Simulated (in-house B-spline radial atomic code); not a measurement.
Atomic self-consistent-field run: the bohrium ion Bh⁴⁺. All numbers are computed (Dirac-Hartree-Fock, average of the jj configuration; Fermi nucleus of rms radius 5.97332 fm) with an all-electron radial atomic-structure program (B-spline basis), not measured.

In the input, a minus or plus after the letter marks the j = l - 1/2 or j = l + 1/2 subshell.

Command:
```bash
python run_scf.py task.json out
```
Settings (nuclear radius in fm, mass in u):
```
Z                107
configuration    1s2 2s2 2p6 3s2 3p6 3d10 4s2 4p6 4d10 4f14 5s2 5p6 5d10 5f14 6s2 6p6 6d-3
hamiltonian      dirac
method           hf
spin_polarised   False
nucleus          fermi
rms_radius       5.97332
atomic_mass      270.13337
speed_of_light   137.035999084
```

Output (hartree, bohr):
```
 radial grid: 72 intervals, B-splines of order 8, outer radius 40.8511 bohr

 iter        energy (Eh)    residual
    1      -41759.039661    3.36e+00
    2      -41766.418506    2.53e-01
    3      -41766.911509    1.07e-01
    4      -41766.964040    4.32e-02
    5      -41766.971551    1.00e-02
    6      -41766.972170    6.78e-04
    7      -41766.972175    2.08e-04
    8      -41766.972176    7.09e-05
    9      -41766.972176    1.75e-06
   10      -41766.972176    1.60e-07

 total energy                    -41766.97218
 kinetic                           56771.9253
 electron-nucleus                -112906.8032
 electron-electron                 14367.9058

 first-order corrections (not in the total)
   Gaunt                            74.0795
   retardation                      -7.6043
   frequency dependence             -2.0736
   self-energy                      68.2354
   Uehling                         -22.2067
   Wichmann-Kroll                    1.3633
   recoil                            0.0433

 orbital      occ     eigenvalue          <r>       <r^2>       <1/r>       r_max    small
 1s1/2      2.000     -6257.7466     0.010697 0.000165154     166.112    0.005948  1.83e-01
 2s1/2      2.000     -1252.9864    0.0439298  0.00236523     43.7495     0.03778  4.47e-02
 2p1/2      2.000     -1215.1021    0.0346032  0.00155937      43.981     0.02544  4.51e-02
 2p3/2      4.000      -906.5195    0.0470747  0.00270741     27.2043     0.03653  3.52e-02
 3s1/2      2.000      -336.0062     0.115651   0.0154947     15.5169       0.108  1.56e-02
 3p1/2      2.000      -318.3314     0.107525    0.013663     15.4778     0.09884  1.57e-02
 3p3/2      4.000      -243.9415     0.129685   0.0196157      11.029      0.1204  1.28e-02
 3d3/2      4.000      -216.9026     0.110978   0.0144732     10.9089     0.09149  1.26e-02
 3d5/2      6.000      -203.5508     0.117168   0.0160056     10.1795     0.09691  1.20e-02
 4s1/2      2.000       -96.2909     0.248647   0.0699955      6.6145      0.2393  5.97e-03
 4p1/2      2.000       -87.8489     0.244825    0.068446     6.51861      0.2341  5.89e-03
 4p3/2      4.000       -66.8415      0.28502   0.0923881     5.03689      0.2734  4.83e-03
 4d3/2      4.000       -53.7315     0.277352    0.088641     4.85977      0.2598  4.59e-03
 4d5/2      6.000       -50.1533     0.288579   0.0957302         4.6      0.2704  4.35e-03
 4f5/2      6.000       -32.9213     0.268923   0.0835892     4.36809       0.223  3.98e-03
 4f7/2      8.000       -31.9027      0.27416   0.0867206     4.27171      0.2275  3.88e-03
 5s1/2      2.000       -25.4976     0.500738    0.280481     3.00082       0.482  2.13e-03
 5p1/2      2.000       -21.7970     0.512193    0.294791     2.89167      0.4889  2.02e-03
 5p3/2      4.000       -16.0727     0.593085    0.394859     2.33195      0.5637  1.61e-03
 5d3/2      4.000       -10.6158       0.6371     0.46062     2.11788      0.5885  1.38e-03
 5d5/2      6.000        -9.7488     0.663817    0.499644     2.01046      0.6117  1.28e-03
 5f5/2      6.000        -3.3712     0.816955    0.784142      1.5942      0.6802  8.49e-04
 5f7/2      8.000        -3.1982     0.831402    0.810442     1.56018      0.6934  8.20e-04
 6s1/2      2.000        -5.6544      1.06492     1.26638     1.29346      0.9862  5.76e-04
 6p1/2      2.000        -4.3843      1.15226     1.48932     1.18136       1.048  4.92e-04
 6p3/2      4.000        -3.1641      1.36794     2.09374    0.951095       1.237  3.49e-04
 6d3/2      3.000        -1.7794      1.77446     3.56581    0.719108       1.527  2.03e-04
```


For the Dirac Hamiltonian the kinetic term is c α·p + (β - 1)c².

The run behind this took 1.3 s on one thread (processor not recorded).
